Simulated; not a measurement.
CH6FNSi (SMILES CN[SiH2]F): methods side by side

CH6FNSi has 10 atoms, charge 0, and is taken as a singlet. SMILES: `CN[SiH2]F`. The shape was relaxed beforehand at r2SCAN/def2-SVP. This is one conformer, not always the lowest.

```xyz
10

C    -0.8574    0.8630   -0.7097
N    -0.5109   -0.0792    0.3390
Si    1.0385   -0.7444    0.6180
F     1.4600   -1.9387   -0.4159
H    -1.3261    0.3862   -1.5911
H    -1.5453    1.6435   -0.3411
H     0.0526    1.3746   -1.0613
H    -1.3142   -0.5303    0.7680
H     1.0330   -1.3503    1.9745
H     2.0529    0.3243    0.4227
```

Quantity: the dissociation energy of the Si3–N2 bond into doublet SiH2F and doublet CH4N (shapes relaxed at r2SCAN/def2-SVP, no zero-point term), in eV. The values are calculated.

| level | kind | program | value (eV) |
| --- | --- | --- | --- |
| HF/def2-SVP | Hartree–Fock | unnamed code | 3.60 |
| PBE/def2-SVP | GGA | unnamed code | 4.53 |
| r2SCAN/def2-SVP | meta-GGA | unnamed code | 4.48 |
| B3LYP/def2-SVP | global hybrid | unnamed code | 4.47 |
| MP2/def2-SVP | perturbation theory | unnamed code | 4.83 |

The values span 3.60 to 4.83 eV. Hartree–Fock misses the correlation of the electron pair that is broken and comes out low. Measured bond enthalpies also hold zero-point and thermal terms, a few tenths of an eV less.

Run times: 15 timed runs behind this (inputs of 4 to 10 atoms) took 0.18 to 3.9 s of wall time each (median 0.97 s), on one thread of Arm Neoverse V1. Launch command of the longest: `dft run run.yaml --threads 1 --pin off --max-ram 3480MiB --events-out events.jsonl --progress --plain --runs-dir runs`. The hosts were shared with other jobs. The program was a development build.
